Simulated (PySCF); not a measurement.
C2H5O, SMILES CC[O-], charge -1. Atoms are numbered in the order given.

```xyz
8

C     -0.2036    -1.1745     0.0000
C      0.4789     0.2157     0.0000
O     -0.3603     1.2418     0.0000
H      0.5328    -2.0042     0.0000
H     -0.8487    -1.2707    -0.8902
H     -0.8487    -1.2707     0.8902
H      1.1976     0.1822     0.8898
H      1.1976     0.1822    -0.8898
```
Charge -1, spin multiplicity 1.

The structure is a stationary point at PBE0-D3(BJ)/def2-SVPD.

Calculation: PBE/def2-TZVPD in PySCF.

Mulliken values depend strongly on the basis, most of all with diffuse functions as here. ESP charges are fitted to the potential on shells at 1.4 to 2.0 van der Waals radii. Atomic charges (e):

| atom | ESP fit | IAO | Mulliken | meta-Löwdin |
|---|---|---|---|---|
| C1 | -0.51 | -0.47 | -0.96 | -0.39 |
| C2 | 1.13 | 0.03 | -0.21 | [?] |
| O3 | -1.06 | -0.87 | -0.80 | [?] |
| H4 | -0.02 | 0.08 | 0.32 | [?] |
| H5 | 0.05 | 0.11 | 0.20 | [?] |
| H6 | 0.05 | 0.11 | 0.20 | [?] |
| H7 | -0.32 | 0.00 | 0.12 | -0.03 |
| H8 | -0.32 | 0.00 | 0.12 | -0.03 |

### Question
Some entries are withheld; supply them. (Estimate from the structure and the level; the computed values follow.)

### Answer

- C2, meta-Löwdin: 0.03
- O3, meta-Löwdin: -0.80
- H4, meta-Löwdin: 0.05
- H5, meta-Löwdin: 0.08
- H6, meta-Löwdin: 0.08
